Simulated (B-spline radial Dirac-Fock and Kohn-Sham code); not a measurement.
Elastic scattering of 100 keV electrons by atomic darmstadtium

Calculated with an atomic code on a B-spline grid, using relativistic (Dirac) partial waves in the static field of the Dirac-Fock atom with Furness-McCarthy exchange, without polarisation or absorption potentials.

| θ (°) | dσ/dΩ (Å²/sr) | Sherman function |
| --- | --- | --- |
| 0 | 209 | 0.000 |
| 1 | 65.8 | 0.000 |
| 2 | 15.1 | 0.000 |
| 3 | 4.97 | 0.000 |
| 5 | 1.04 | 0.000 |
| 7 | 0.364 | 0.001 |
| 10 | 0.115 | 0.000 |
| 15 | 0.0310 | -0.004 |
| 20 | 0.0120 | -0.007 |
| 25 | 0.00544 | -0.004 |
| 30 | 0.00281 | 0.009 |
| 40 | 0.000972 | 0.077 |
| 50 | 0.000445 | 0.163 |
| 60 | 0.000258 | 0.179 |
| 70 | 0.000180 | 0.078 |
| 80 | 0.000141 | -0.106 |
| 90 | 0.000119 | -0.313 |
| 100 | 0.000105 | -0.495 |
| 110 | 9.57e-05 | -0.623 |
| 120 | 8.95e-05 | -0.683 |
| 130 | 8.55e-05 | -0.675 |
| 140 | 8.29e-05 | -0.608 |
| 150 | 8.13e-05 | -0.494 |
| 160 | 8.04e-05 | -0.347 |
| 170 | 7.99e-05 | -0.178 |
| 180 | 7.98e-05 | 0.000 |

The total elastic cross section is 0.314 Å², the first transport cross section 0.00255 Å² and the second, weighted with (3/2) sin²θ, 0.00503 Å². The mean deflection is ⟨1 − cos θ⟩ = 0.00812, and 0.19 % of the collisions scatter beyond 90°.

Phase shifts modulo π (rad) for κ = −1 to −5: -0.517, 0.943, 0.158, -0.344, -0.704.
